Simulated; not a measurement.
Reactions of BClH₆Si₂ (`B[SiH]([SiH3])Cl`).

Program: an electronic-structure code. Geometries: PBE0-D4/def2-TZVP. ΔE: electronic, gas phase. CCSD(T)/CBS is the MP2 limit (def2-TZVPP, def2-QZVPP) plus CCSD(T) − MP2 in def2-TZVPP, frozen cores. This one scheme is used for every species, atoms too. DFT in def2-TZVPP. Open shells (•) are unrestricted, without spin–orbit coupling. Spin–orbit coupling would lower the free atoms: a little for B, Cl, Si. def2 core potentials past Kr. For Hf outer-core shells are correlated without core-valence functions, so the limit isn't a true one: a few kJ/mol of doubt a bond, and 10 to 20 or more in all where bonds break to atoms. Each species was taken in one conformer, which may not be the lowest. Close contacts that the SMILES don't draw, and that count in the energies: Cl···B 2.18 Å in `B[SiH](N)Cl`.

```
                                                                                         reaction  MP2/CBS(def2) (kJ/mol)  PBE0-D4 (kJ/mol)  CCSD(T)/CBS(def2) (kJ/mol)
                                `B[SiH]([SiH3])Cl` + dimethylamine → `CN(C)[SiH]([SiH3])Cl` + BH₃                     -88               -65                         -77
                             `B[SiH]([SiH3])Cl` + `C[SiH](O)F` → `BO[SiH](C)F` + `[SiH3][SiH2]Cl`                    -155              -143                        -151
`B[SiH]([SiH3])Cl` + `C[O][Hf]([NH2])([OH])[OH]` → `C[O][Hf]([NH2])([OH])[O][SiH3]` + `B[SiH2]Cl`                    -117               -92                        -112
                                       `B[SiH]([SiH3])Cl` + `C=CCN` → `C=CCN[SiH3]` + `B[SiH2]Cl`                     -52               -31                         -44
                                                     `B[SiH]([SiH3])Cl` → B• + Cl• + 6 H• + 2 Si•                    2992              2983                        2993
                                                  `B[SiH]([SiH3])Cl` + NH₃ → `B[SiH](N)Cl` + SiH₄                     -60               -49                         -49
                                     `B[SiH]([SiH3])Cl` + `C=C=CN` → `BNC=C=C` + `[SiH3][SiH2]Cl`                    -176              -164                        -170
                                                  `B[SiH]([SiH3])Cl` + H–F → `B[SiH](F)Cl` + SiH₄                    -134              -114                        -130
                                     `B[SiH]([SiH3])Cl` + `CC(C)S` → `CC(C)S[SiH3]` + `B[SiH2]Cl`                     -58               -40                         -49
                                                  `B[SiH]([SiH3])Cl` + H₂ → `B[SiH2][SiH3]` + HCl                      81                68                          70
```

Largest T1 diagnostic: 0.015, for `C[O][Hf]([NH2])([OH])[OH]`.

Wall-clock times of runs on species here (2 to 16 atoms): PBE0-D4/def2-TZVPP single point (24 runs), 0.05 to 10 s each on 2 to 8 threads, plus one NVIDIA H100 GPU for 3 of the runs; MP2/def2-QZVPP single point (18 runs), 3.8 to 73 s each on 2 to 8 threads, plus one NVIDIA H100 GPU for 3 of the runs; PBE0-D4/def2-TZVP relaxation (24 runs), 0.15 s to 2.1 min each on 2 to 8 threads, plus one NVIDIA H100 GPU for 3 of the runs; PBE0-D4/def2-TZVP vibrational analysis (22 runs), 0.15 s to 9.1 min each on 2 to 8 threads, plus one NVIDIA H100 GPU for 2 of the runs. They ran on various AMD EPYC and Arm Neoverse processors (where recorded). Some hosts and some GPUs were shared with other jobs. The program was a development build.
